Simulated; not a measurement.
Series: 14-atom H-ended SiSn nanodots. Isolated molecules, 0 K electronic values unless said otherwise. Each species was relaxed from one start; no search for lower structures was made at this level. In the def2 sets, heavy atoms carry core potentials. All members: neutral, multiplicity 1. Level: PBE0-D3(BJ)/def2-SVP // PBE-D3(BJ)/def2-SVP, beside PBE-D3(BJ)/def2-SVP at the same geometries.  The sites of the replaced atoms aren't shown; other arrangements give other values. Orbital energies are measured against the vacuum level.

| species | HOMO, PBE (eV) | HOMO, PBE0-D3(BJ) (eV) |
|---|---|---|
| Si14H20 nanodot | -6.34 | -7.34 |
| Si13Sn1H20 nanodot, form with Sn on one chosen set of sites | -6.27 | withheld |
| Si12Sn2H20 nanodot, form with Sn on one chosen set of sites | -6.22 | -7.19 |
| Si10Sn4H20 nanodot, form with Sn on one chosen set of sites | -6.17 | -7.13 |
| Si11Sn3H20 nanodot, form with Sn on one chosen set of sites | -6.17 | -7.12 |
| Si8Sn6H20 nanodot, form with Sn on one chosen set of sites | -6.08 | -7.01 |

Question: Fit y = a + b·x, y being the HOMO at the first level, to the 5 complete rows by least squares, with x = the PBE value in eV. Give a, b and the rms residual, and predict the withheld value.

Answer: Means of the 5 rows: x̄ = -6.196, ȳ = -7.158 eV. Σ(x − x̄)² = 0.03612 and Σ(x − x̄)(y − ȳ) = 0.04586, so b = 1.270 and a = ȳ − b·x̄ = 0.711 eV. The rms residual is 0.003 eV. At x = -6.27 the line gives -7.25 eV. The run for Si13Sn1H20 nanodot, form with Sn on one chosen set of sites gave -7.24 eV, so the line is off by 0.01 eV, more than twice the rms residual.

Codes: unnamed code.
